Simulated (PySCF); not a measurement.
CNO, charge +1, triplet (typed; the unrestricted solution is spin-contaminated), geometry from GFN2-xTB of the parent state (a state made from the parent by changing its charge; the spin is typed, not shown lowest); MP2/STO-3G (PySCF).

Here is a job for PySCF.
```python
from pyscf import gto, scf, mp

mol = gto.M(
    atom='''
O    -0.00000000   -0.00000000   -1.11938575
C     0.00000000    0.00000000    0.04267568
N     0.00000000    0.00000000    1.24271884
''',
    basis='sto-3g',
    charge=1,
    spin=2,
    verbose=4,
)

mf = scf.UHF(mol)
mf.kernel()

pt = mp.MP2(mf)
pt.kernel()
print('E(MP2) = %.10f' % pt.e_tot)
mf.analyze()
```

Problem. What does PySCF print? Leave out banner, timings and long lists.

Solution. 
```
PySCF version 2.14.0

[INPUT] verbose = 4
[INPUT] num. atoms = 3
[INPUT] num. electrons = 20
[INPUT] charge = 1
[INPUT] spin (= nelec alpha-beta = 2S) = 2
[INPUT] symmetry False subgroup None
[INPUT] Mole.unit = angstrom
[INPUT] Symbol           X                Y                Z      unit          X                Y                Z       unit  Magmom
[INPUT]  1 O      0.000000000000   0.000000000000  -1.119385750000 AA    0.000000000000   0.000000000000  -2.115332495241 Bohr   0.0
[INPUT]  2 C      0.000000000000   0.000000000000   0.042675680000 AA    0.000000000000   0.000000000000   0.080645347380 Bohr   0.0
[INPUT]  3 N      0.000000000000   0.000000000000   1.242718840000 AA    0.000000000000   0.000000000000   2.348398257437 Bohr   0.0

nuclear repulsion = 52.9242398596684
number of shells = 9
number of NR pGTOs = 45
number of NR cGTOs = 15
basis = sto-3g
ecp = {}

******** <class 'pyscf.scf.uhf.UHF'> ********
method = UHF
initial guess = minao
damping factor = 0
level_shift factor = 0
DIIS = <class 'pyscf.scf.diis.CDIIS'>
diis_start_cycle = 1
diis_space = 8
diis_damp = 0
SCF conv_tol = 1e-09
SCF conv_tol_grad = None
SCF max_cycles = 50
direct_scf = True
direct_scf_tol = 1e-13
number electrons alpha = 11  beta = 9
Set gradient conv threshold to 3.16228e-05
init E= -165.523028487122

cycle= 1 E= -164.42594471078  delta_E=  1.1  |g|= 0.441  |ddm|=  2.1
cycle= 2 E= -164.486438030294  delta_E= -0.0605  |g|= 0.401  |ddm|= 0.83
cycle= 3 E= -164.570710906774  delta_E= -0.0843  |g|= 0.0797  |ddm|= 0.391
cycle= 4 E= -164.583538143977  delta_E= -0.0128  |g|= 0.0543  |ddm|= 0.168
cycle= 5 E= -164.59073762711  delta_E= -0.0072  |g|= 0.0325  |ddm|= 0.148
cycle= 6 E= -164.594237589248  delta_E= -0.0035  |g|= 0.0107  |ddm|= 0.161
cycle= 7 E= -164.594418648737  delta_E= -0.000181  |g|= 0.00317  |ddm|= 0.0273
cycle= 8 E= -164.594454719291  delta_E= -3.61e-05  |g|= 0.000766  |ddm|= 0.0178
cycle= 9 E= -164.594455588518  delta_E= -8.69e-07  |g|= 0.000279  |ddm|= 0.00336
cycle= 10 E= -164.594455827537  delta_E= -2.39e-07  |g|= 4.56e-05  |ddm|= 0.00142
cycle= 11 E= -164.594455828951  delta_E= -1.41e-09  |g|= 2.33e-05  |ddm|= 0.000213
cycle= 12 E= -164.59445583079  delta_E= -1.84e-09  |g|= 2.37e-06  |ddm|= 0.000119
cycle= 13 E= -164.594455830799  delta_E= -9.44e-12  |g|= 7.88e-07  |ddm|= 8.62e-06
Extra cycle  E= -164.5944558308  delta_E= -6.25e-13  |g|= 4.01e-07  |ddm|= 1.66e-06
converged SCF energy = -164.5944558308  <S^2> = 2.3352793  2S+1 = 3.2157607

******** <class 'pyscf.mp.ump2.UMP2'> ********
nocc = (np.int64(11), np.int64(9)), nmo = (15, 15)
E(UMP2) = -164.71414330629  E_corr = -0.119687475490058
E(SCS-UMP2) = -164.706274391584  E_corr = -0.111818560784012
E_corr(same-spin) = -0.0366997036200666
E_corr(oppo-spin) = -0.0829877718699917
E(MP2) = -164.7141433063
**** SCF Summaries ****
Total Energy =                        -164.594455830799802
Nuclear Repulsion Energy =              52.924239859668418
One-electron Energy =                 -320.494667140238619
Two-electron Energy =                  102.975971449770412
Two-electron Coulomb Energy =          122.542089510496339
DFT Exchange-Correlation Energy =      -19.566118060725927
**** MO energy ****
                             alpha | beta                alpha | beta
MO #1   energy= -21.0888903743254  | -21.0506282544039  occ= 1 | 1
MO #2   energy= -15.9382888803594  | -15.9018333151239  occ= 1 | 1
MO #3   energy= -11.6698061820141  | -11.6938982125825  occ= 1 | 1
MO #4   energy= -1.9943082690385   | -1.85585414724235  occ= 1 | 1
MO #5   energy= -1.69155669611145  | -1.53672553693402  occ= 1 | 1
MO #6   energy= -1.17469590842295  | -1.09895071555803  occ= 1 | 1
MO #7   energy= -1.13748983437543  | -0.960916637961327 occ= 1 | 1
MO #8   energy= -1.13748983437543  | -0.960916637961322 occ= 1 | 1
MO #9   energy= -0.962257325245286 | -0.868632821815988 occ= 1 | 1
MO #10  energy= -0.90979215149611  | -0.286108689428394 occ= 1 | 0
MO #11  energy= -0.909792151496107 | -0.286108689428392 occ= 1 | 0
MO #12  energy= -0.0793632364369266 | 0.0465068304605941 occ= 0 | 0
MO #13  energy= -0.0793632364369243 | 0.0465068304605966 occ= 0 | 0
MO #14  energy= 0.147514170910826  | 0.15450253395479   occ= 0 | 0
MO #15  energy= 0.892459370399764  | 0.93158974360829   occ= 0 | 0

To work with the spin densities directly, `use mulliken_meta_spin()` only printing them here.

 ** Mulliken spin pop alpha/beta on meta-lowdin orthogonal AOs **
 ** Mulliken Spin Density (per AO)  **
spin_pop of  0 O 1s       -0.00001
spin_pop of  0 O 2s        0.02751
spin_pop of  0 O 2px       0.61086
spin_pop of  0 O 2py       0.61086
spin_pop of  0 O 2pz       0.04396
spin_pop of  1 C 1s        0.00001
spin_pop of  1 C 2s       -0.09689
spin_pop of  1 C 2px      -0.35345
spin_pop of  1 C 2py      -0.35345
spin_pop of  1 C 2pz      -0.05152
spin_pop of  2 N 1s       -0.00002
spin_pop of  2 N 2s        0.03286
spin_pop of  2 N 2px       0.74259
spin_pop of  2 N 2py       0.74259
spin_pop of  2 N 2pz       0.04411
 ** Mulliken Spin Density (per atom)  **
spin density of  0 O =      1.29318
spin density of  1 C =     -0.85531
spin density of  2 N =      1.56213
 ** Mulliken pop alpha/beta on meta-lowdin orthogonal AOs **
 ** Mulliken pop       alpha | beta **
pop of  0 O 1s        0.99995 | 0.99996
pop of  0 O 2s        0.87921 | 0.85170
pop of  0 O 2px       0.91151 | 0.30065
pop of  0 O 2py       0.91151 | 0.30065
pop of  0 O 2pz       0.74146 | 0.69750
pop of  1 C 1s        0.99999 | 0.99998
pop of  1 C 2s        0.40663 | 0.50352
pop of  1 C 2px       0.28271 | 0.63616
pop of  1 C 2py       0.28271 | 0.63616
pop of  1 C 2pz       0.43713 | 0.48865
pop of  2 N 1s        0.99994 | 0.99996
pop of  2 N 2s        0.86295 | 0.83009
pop of  2 N 2px       0.80578 | 0.06319
pop of  2 N 2py       0.80578 | 0.06319
pop of  2 N 2pz       0.67276 | 0.62865
In total            11.00000 | 9.00000
 ** Mulliken atomic charges   ( Nelec_alpha | Nelec_beta ) **
charge of  0O =      0.40591  (     4.44364      3.15045 )
charge of  1C =      0.32638  (     2.40915      3.26447 )
charge of  2N =      0.26771  (     4.14721      2.58508 )

WARN: System has nonzero charge 1; the dipole moment is origin-dependent.
Location of origin: [0. 0. 0.]

Dipole moment(X, Y, Z, Debye): -0.00000,  0.00000, -0.84307
```
